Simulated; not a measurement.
Consider the ligand exchange at the Sn–C bond: `CO[C](=N)[SnH3]` + `OC(F)(F)F` → `FC(F)(F)[O][SnH3]` + `COC=N`.

Isolated molecules relaxed with PBE0-D4/def2-TZVP; ΔE leaves out vibrations. CBS: MP2 limit from def2 TZ/QZ plus the TZ coupled-cluster correction, frozen cores. Elements past krypton have def2 core potentials. For Sn outer-core shells are correlated without core-valence functions, which leaves a few kJ/mol of doubt a bond. One conformer a species, not always the lowest.

```json
{"species": "`CO[C](=N)[SnH3]`", "CCSD(T)/def2-TZVPP energy (Eh)": "-423.68297"}
{"species": "`OC(F)(F)F`", "CCSD(T)/def2-TZVPP energy (Eh)": "-413.01450"}
{"species": "`FC(F)(F)[O][SnH3]`", "CCSD(T)/def2-TZVPP energy (Eh)": "-627.86971"}
{"species": "`COC=N`", "CCSD(T)/def2-TZVPP energy (Eh)": "-208.85547"}
```

Work out ΔE.

ΔE = (-627.86971) + (-208.85547) − (-423.68297) − (-413.01450) = -0.02771 Eh = -72.8 kJ/mol. CCSD(T)/CBS gives -78.2 kJ/mol.

Largest T1 diagnostic among the species: 0.014.

In def2-TZVPP, CCSD(T) changes the Hartree–Fock value by +22.5 kJ/mol (the triples alone add +3.2 kJ/mol) and MP2 changes it by +22.5 kJ/mol.

Wall times of runs on species here (6 to 12 atoms): PBE0-D4/def2-TZVPP single point (4 runs), 1.6 to 7 s each; CCSD(T)/def2-TZVPP single point (4 runs), 26 s to 9.5 min each. They ran on 2 to 4 threads of AMD EPYC or Arm Neoverse V1 (where recorded). Some hosts were shared with other jobs. The program was a development build.
